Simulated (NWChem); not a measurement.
```json
[
 {"": "A", "SMILES": "O=C1OCB1O", "formula": "C2H3BO3", "geometry optimised at": "PBE0/def2-SVP"},
 {"": "B", "SMILES": "C[SiH](C)O", "formula": "C2H8OSi", "geometry optimised at": "PBE0/def2-SVP"},
 {"": "C", "SMILES": "C#CB(O)CO", "formula": "C3H5BO2", "geometry optimised at": "PBE0/def2-SVP"},
 {"": "D", "SMILES": "CC[SiH2]O", "formula": "C2H8OSi", "geometry optimised at": "PBE0/def2-SVP"}
]
```

**Question.** Rank by dipole moment, lowest first, as NWChem gives it at LDA (Slater exchange, VWN5)/def2-TZVP. Flexible species stand in one conformer each, which need not be the lowest.

**Answer.** D (1.65 D), B (1.96 D), C (3.24 D), A (3.54 D)
